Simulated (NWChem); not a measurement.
```json
[
 {"": "A", "SMILES": "C=CB(O)C=O", "formula": "C3H5BO2", "geometry optimised at": "PBE0/def2-SVP"},
 {"": "B", "SMILES": "CC[SiH2]O", "formula": "C2H8OSi", "geometry optimised at": "PBE0/def2-SVP"},
 {"": "C", "SMILES": "OB(C#C)CO", "formula": "C3H5BO2", "geometry optimised at": "PBE0/def2-SVP"},
 {"": "D", "SMILES": "CCOB(F)F", "formula": "C2H5BF2O", "geometry optimised at": "PBE0/def2-SVP"}
]
```

Rank by dipole moment, lowest first, as NWChem gives it at BLYP/def2-TZVP. Flexible species stand in one conformer each, which need not be the lowest.

B (1.59 D), A (1.90 D), D (2.37 D), C (3.18 D)
